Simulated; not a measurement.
CH$_{8}$OSiSn (`[SiH3]O[CH2][SnH3]`), 12 atoms. Total charge 0; spin multiplicity 1. Correlated methods include outer-core shells of Sn, which these sets cover unevenly. Sn takes the def2 core potential. All runs use 4 threads of an Intel Xeon Platinum 8488C on a shared host. Correlated methods freeze the cores.

**Question.** Give the basis size and wall time and peak host memory of each of these runs. RKS PBE0-D4/def2-QZVPP energy; RKS PBE0-D4/def2-TZVP frequencies; RKS ωB97M-V/def2-SVP energy; RKS ωB97X-V/def2-TZVPP energy; direct RPA on PBE orbitals/def2-TZVPP energy; RHF-CCSD(T)/def2-SVP energy; RKS HSE06 (plane-wave form)-D4/def2-TZVPP energy; RHF-CCSD(T)/def2-TZVPP energy; RKS B3LYP-D4/def2-TZVPP energy and forces; RHF-MP2/def2-QZVPP energy; RKS PBE0-D4/def2-TZVP relaxation (21 steps); RKS BHLYP-D4/def2-TZVPP energy. (An estimate is asked.)

**Answer.** The calculation gave: Other jobs shared the machine, so times are rough.

| level | job | functions | wall time | peak host memory (GiB) |
| --- | --- | --- | --- | --- |
| RKS BHLYP-D4/def2-TZVPP | energy | 266 | 2.3 s | 0.77 |
| RKS ωB97M-V/def2-SVP | energy | 112 | 2.7 s | 0.4 |
| RKS HSE06 (plane-wave form)-D4/def2-TZVPP | energy | 266 | 2.7 s | 0.78 |
| RKS B3LYP-D4/def2-TZVPP | energy and forces | 266 | 3.8 s | 0.83 |
| direct RPA on PBE orbitals/def2-TZVPP | energy | 266 | 4.6 s | 0.73 |
| RHF-CCSD(T)/def2-SVP | energy | 112 | 4.7 s | 0.64 |
| RKS ωB97X-V/def2-TZVPP | energy | 266 | 6 s | 0.92 |
| RKS PBE0-D4/def2-QZVPP | energy | 506 | 6.5 s | 2 |
| RHF-MP2/def2-QZVPP | energy | 506 | 18 s | 3.3 |
| RKS PBE0-D4/def2-TZVP | relaxation (21 steps) | 197 | 53 s | 0.56 |
| RKS PBE0-D4/def2-TZVP | frequencies | 197 | 2.1 min | 0.57 |
| RHF-CCSD(T)/def2-TZVPP | energy | 266 | 2.3 min | 7.1 |

B3LYP here is the variant with VWN-RPA as its local correlation; programs differ in this.
